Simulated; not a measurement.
Values are calculated unless marked as measured or tabulated.
All-electron atom: the krypton ion Kr4+ in [Ar] 3d9 4s2 4p2 5s1 (not the ground configuration). Level of theory: scalar-relativistic Kohn-Sham, PBE, spin-polarised, spherical densities, finite nucleus; open shells are filled with parallel spins first; Fermi nuclear charge, rms radius 4.1884 fm (a radial shooting solver on a logarithmic mesh with Libxc functionals).

Normalised radial functions P(r) = r R(r), r in bohr:

```
   r/bohr * 3p down, o 4s up, + 4p down (the largest magnitude, 1.39, reaches the edge; | marks zero, & curves that meet)
 0.003701                             & o
  0.00561                             & o
 0.008573                             +* o
    0.013                             |& o
   0.0197                             |+ *o
  0.02986                             | +o  *
  0.04563                             |o  +     *
  0.06917                          o  |    +        *
   0.1049                       o     |     +         *
   0.1602                        o    |  +    *
   0.2429                    *    +   |  o
   0.3682   *                +        |         o
   0.5582  *                     +    |   o
   0.8529               * o           |        +
    1.293          o               *  |                 +
     1.96                  o          *            +
    2.995                           o *   +
     4.54                             &
    6.882                             &
```

3p down: eigenvalue -272.54 eV, 1 radial node at r = 0.200 bohr, <r> = 0.533 bohr, 90 % of the charge inside 0.810 bohr. 4s up: eigenvalue -83.372 eV, 3 radial nodes at r = 0.0530, 0.216, 0.631 bohr, <r> = 1.37 bohr, 90 % of the charge inside 1.97 bohr. 4p down (empty): eigenvalue -62.243 eV, 2 radial nodes at r = 0.193, 0.651 bohr, <r> = 1.51 bohr, 90 % of the charge inside 2.22 bohr.

Cost: the run behind this needed 0.17 s on one thread of Arm Neoverse V2. The host was shared, so the time is rough.
